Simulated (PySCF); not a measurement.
Stepwise substitution at one centre (Si OCH3-I). All species are isolated molecules in the gas phase. One relaxed conformer stands for each flexible species; it need not be the lowest. Strings in code marks are SMILES.

The LUMO from two functionals at the same geometries (PBE0-D3(BJ)/def2-SVP), both in PySCF: PBE-D3(BJ)/def2-TZVP and M06-2X/def2-TZVP. 

```
species                                                                                      PBE-D3(BJ)/def2-TZVP (eV)
-------------------------------------------------------------------------------------------  -------------------------
2 of 4 OCH3 replaced by I (`CO[Si](I)(I)OC` (C–O–Si–I torsion 180°, I–Si–O–C torsion -62°))                      -1.92
3 of 4 OCH3 replaced by I (`CO[Si](I)(I)I` (C–O–Si–I torsion 60°))                                               -2.77
4 of 4 OCH3 replaced by I                                                                                        -3.40
```

Problem. What does M06-2X/def2-TZVP give for each?

Solution. 
- 2 of 4 OCH3 replaced by I (`CO[Si](I)(I)OC` (C–O–Si–I torsion 180°, I–Si–O–C torsion -62°)): -0.37
- 3 of 4 OCH3 replaced by I (`CO[Si](I)(I)I` (C–O–Si–I torsion 60°)): -1.38
- 4 of 4 OCH3 replaced by I: -2.09
Over these rows, drawn at random from the members with no instability flagged (it was tested for open shells, ions and some series alone), PBE minus M06-2X: mean -1.41 eV, from -1.54 eV to -1.31 eV.
